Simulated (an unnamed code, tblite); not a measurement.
Forces on FeCpCl(CO)(phosphinine) (C11H10ClFeOP) at its PBE-D4/def2-SVP geometry. The state is a singlet with charge 0.

The xTB rows come from tblite. The restricted singlet is unstable towards broken spin symmetry in Hartree–Fock (as tested in another run); at r2SCAN-D4/def2-TZVP this wasn't settled.

GFN1-xTB (tblite), largest force 3.13 eV/Å:

```xyz
25
positions Å, forces eV/Å
Fe    1.421    0.196   -0.225    0.568   -0.056   -0.916
C     1.542   -1.857    0.022    0.373    0.413   -0.398
C     2.806   -1.233    0.283   -0.140   -0.013   -0.401
C     3.240   -0.561   -0.916   -0.775   -0.092    0.312
C     2.236   -0.785   -1.915   -0.156   -0.044    0.460
C     1.200   -1.587   -1.357    0.345    0.454    0.379
H     0.967   -2.464    0.732    0.341    0.176   -0.405
H     3.348   -1.261    1.238   -0.161   -0.147   -0.508
H     4.153    0.033   -1.039   -0.332   -0.452    0.023
H     2.221   -0.330   -2.912    0.141   -0.438    0.352
H     0.290   -1.913   -1.877    0.529   -0.022    0.223
Cl    1.245    2.092   -1.513   -0.135   -0.357    0.273
C     1.867    1.201    1.127    0.886    1.765    2.428
O     2.192    1.857    2.033   -0.701   -1.396   -1.877
P    -0.683    0.387    0.174   -1.157    0.234    0.101
C    -1.831   -0.843    0.605   -0.147    0.181    0.053
C    -3.182   -0.560    0.855   -0.061    0.105    0.002
C    -3.738    0.729    0.809    0.355   -0.052   -0.052
C    -2.980    1.872    0.493   -0.054   -0.011   -0.029
C    -1.615    1.850    0.188   -0.030   -0.293    0.023
H    -1.478   -1.883    0.672   -0.300    0.462   -0.017
H    -3.845   -1.405    1.107    0.302    0.418   -0.123
H    -4.809    0.850    1.028    0.542   -0.056   -0.109
H    -3.493    2.848    0.475    0.224   -0.487    0.015
H    -1.074    2.768   -0.089   -0.459   -0.291    0.192
```

GFN2-xTB (tblite), largest force 2.08 eV/Å:

```
Fe -0.573 1.731 -0.362
C 0.411 0.181 -0.171
C -0.045 -0.233 -0.232
C -0.383 -0.149 0.210
C -0.083 -0.235 0.111
C 0.299 0.237 0.091
H 0.440 0.252 -0.496
H -0.242 -0.120 -0.622
H -0.410 -0.529 0.011
H 0.137 -0.468 0.477
H 0.619 0.003 0.258
Cl 0.073 -0.778 0.611
C 0.514 1.192 1.629
O -0.550 -1.184 -1.616
P -0.514 0.111 0.171
C -0.543 0.026 0.120
C 0.160 0.170 -0.054
C 0.373 -0.066 -0.058
C 0.061 -0.132 -0.044
C -0.463 0.006 0.094
H -0.243 0.587 -0.051
H 0.379 0.511 -0.145
H 0.665 -0.076 -0.134
H 0.282 -0.599 0.019
H -0.365 -0.440 0.183
```

r2SCAN-D4/def2-TZVP (unnamed code), largest force 1.54 eV/Å:

```
Fe -0.231 0.338 -0.074
C 0.105 -0.031 0.016
C 0.053 -0.159 -0.015
C -0.042 -0.016 0.002
C 0.018 -0.094 -0.003
C 0.055 0.046 -0.061
H 0.305 0.364 -0.380
H -0.316 0.046 -0.509
H -0.512 -0.304 0.083
H -0.001 -0.243 0.563
H 0.481 0.200 0.295
Cl 0.062 -0.052 -0.006
C 0.446 0.790 1.227
O -0.437 -0.853 -1.200
P -0.677 0.055 0.170
C -0.011 0.022 0.024
C 0.006 0.055 -0.013
C 0.101 -0.027 -0.009
C 0.015 -0.040 -0.009
C 0.009 -0.048 -0.014
H -0.202 0.515 -0.033
H 0.317 0.420 -0.125
H 0.543 -0.062 -0.113
H 0.245 -0.486 0.012
H -0.333 -0.434 0.171
```

Wall time with 25 atoms in the input: r2SCAN-D4/def2-TZVP single point in the unnamed code, 49 s on 6 threads, on Intel Xeon at 2.5 GHz. Time covers all that its run computed. The hosts were shared with other jobs. The unnamed code was a development build.
